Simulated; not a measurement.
**Cost against result**

Saddle point of CH$_{5}$AlCl$_{2}$O, singlet (CH₃AlCl₂ ([CH3][Al]([Cl])[Cl]) + H₂O → AlHCl₂O ([OH][Al]([Cl])[Cl]) + CH₄; bonds formed: C2–H5; dative contacts that become bonds: Al1–O6; bonds broken: Al1–C2, H5–O6), PBE0-D4/def2-TZVP structure:

Al1  (-0.830, 0.563, -0.006)
C2  (1.187, 0.052, -0.191)
Cl3  (-1.881, 0.425, -1.823)
Cl4  (-1.076, 2.289, 1.148)
H5  (0.193, -0.836, 0.415)
O6  (-0.905, -1.027, 0.896)
H7  (1.252, 0.596, -1.143)
H8  (1.760, 0.595, 0.561)
H9  (1.709, -0.888, -0.403)
H10  (-1.408, -1.769, 0.547)
(Å)

Barriers are electronic and count from the start structure reached by relaxing down the imaginary mode.

Program: an electronic-structure code. Basis: as named in each row. Cores are frozen in the correlated methods. B3LYP uses VWN-RPA correlation. Extrapolation: Hartree–Fock as exp(−7.88 √X), correlation as X^−2.97.

Times are rough, for one single point on 8 threads of a shared host (Intel Xeon).

The estimate by CCSD(T) at an estimated basis limit (MP2 extrapolated from triple and quadruple zeta, plus CCSD(T) − MP2 in triple zeta) is 96.6 kJ/mol.

```
      method       basis  time (s)  barrier (kJ/mol)  method less estimate
          HF      STO-3G   under 1             251.3                 154.7
      PBE-D4      STO-3G   under 1             116.1                  19.5
       SPW92    def2-SVP         1              52.8                 -43.8
    B3LYP-D4       6-31G         1             127.5                  30.9
      PBE-D4    def2-SVP         1              71.0                 -25.6
     PBE0-D4    def2-SVP         2              87.2                  -9.4
       SPW92  def2-TZVPP         4              53.3                 -43.3
     BLYP-D4  def2-TZVPP         4              80.9                 -15.7
    BHLYP-D4  def2-TZVPP         4             106.6                  10.0
      PBE-D4  def2-TZVPP         5              70.6                 -26.0
     wB97M-V    def2-SVP         6              96.4                  -0.2
    B3LYP-D4  def2-TZVPP         6              90.4                  -6.2
     CCSD(T)    def2-SVP         6             106.8                  10.1
   r2SCAN-D4  def2-TZVPP         6              76.4                 -20.2
     PBE0-D4  def2-TZVPP         6              83.8                 -12.8
CAM-B3LYP-D4  def2-TZVPP         6              92.4                  -4.2
  r2SCAN0-D4  def2-TZVPP         7              87.0                  -9.6
  RPA on PBE  def2-TZVPP         8              94.5                  -2.1
      B2PLYP  def2-TZVPP         9              93.0                  -3.6
    PBE-QIDH  def2-TZVPP         9              91.9                  -4.7
      B97M-V  def2-TZVPP        10              93.0                  -3.7
     wB97X-V  def2-TZVPP        10              93.9                  -2.8
     wB97M-V  def2-TZVPP        10              94.2                  -2.4
         MP2  def2-QZVPP        29              89.6                  -7.0
     CCSD(T)  def2-TZVPP       100              96.7                   0.1
```

All methods are single points on the PBE0-D4 structures.

No T1 diagnostic of these runs exceeds 0.010.

The step is the kind of ligand exchange by which a precursor binds to a hydroxyl group, or is hydrolysed, in atomic layer deposition of oxides.

Labels in which every atom is bracketed show which atoms are joined, not bond orders.
